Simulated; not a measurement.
Effect of the nuclear size on neutral radium, [Rn] 7s2. All-electron calculation, Dirac Kohn-Sham, relativistic LDA (MacDonald-Vosko exchange, VWN5 correlation), spin-unpolarised, spherical densities, finite nucleus; Fermi nuclear charge, rms radius 5.7211 fm. Program: a radial shooting solver on a logarithmic mesh with Libxc functionals. The rms radius is varied about that value; shifts are against it.

rms radius (fm),total energy shift (eV),density at nucleus (e/bohr^3),1s1/2 shift (meV),2s1/2 shift (meV),5p1/2 shift (meV),6s1/2 shift (meV),6p1/2 shift (meV),7s1/2 shift (meV),7p1/2 (empty) shift (meV)
4.6398,-84.2,4.85e+06,-32800,-5290,0.917,-11.8,1.91,-0.626,0.632
5.292,-34.5,4.536e+06,-13400,-2170,0.370,-4.83,0.779,-0.256,0.259
5.7211,0,4.359e+06,0.000,0.000,0.000,0.000,0.000,0.000,0.000
6.2646,45.5,4.162e+06,17700,2860,-0.479,6.37,-1.03,0.338,-0.341
7.1056,120,3.902e+06,46700,7520,-1.24,16.8,-2.70,0.889,-0.898

Slopes of the eigenvalues against <r^2> in GHz/fm^2, as finite differences over the two radii next to the reference (eigenvalue slopes, not the field-shift constants of lines): 1s1/2 670000, 2s1/2 108000, 5p1/2 -18.3, 6s1/2 241, 6p1/2 -38.8, 7s1/2 12.8, 7p1/2 (empty) -12.9.

Timing: 5 timed runs behind this took 0.18 s of wall time each, on one thread (processor not recorded).
